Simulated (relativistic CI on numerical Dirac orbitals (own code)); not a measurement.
Computed by Dirac-Coulomb-Breit CI, KLI orbitals optimised for each configuration, model QED (radiative potential, 1s self-energy scaled to tabulated hydrogen-like ionisation energies), unscaled Slater integrals (own radial code, finite nucleus).

The strongest absorption lines from the ground level of an ion, among the configurations computed and to levels below about 855 eV (vacuum wavelength in Å, gf): 23.851 (1.4), 30.036 (2.1), 30.123 (5.1), 30.200 (6), 34.909 (2.6), 34.971 (0.63), 36.437 (0.87), 59.023 (2.5).

**Question.** Which ion is it?
A. Ds47+
B. No37+
C. Ds43+
D. Ds45+

**Answer.** D. Ds45+ has 65 electrons and the ground level 4f14 5s2 5p3 2P°_3/2; the strongest line goes to 4f14 5s2 5p2 5d 2D_5/2. The pattern of lines fixes the number of electrons, and along that sequence the line energies rise steadily with the charge (about as its square where n changes within one kind of shell, about linearly where n is kept but much faster in heavy ions where fine structure, which grows about as Z⁴, sets the gap, and irregularly where shells cross), which fixes Z. Configurations outside the model, such as inner-shell arrays, can give stronger lines. At this charge energies of transitions that change n are usually good to better than 1 %, and those within a shell (Δn = 0) to a few per cent.

LS names give the leading component of a level, which can be under half, so a name can repeat, a term be missing and a line seem to break the LS rules.

The run behind this needed 2 s (wall time) on one thread (processor not recorded).
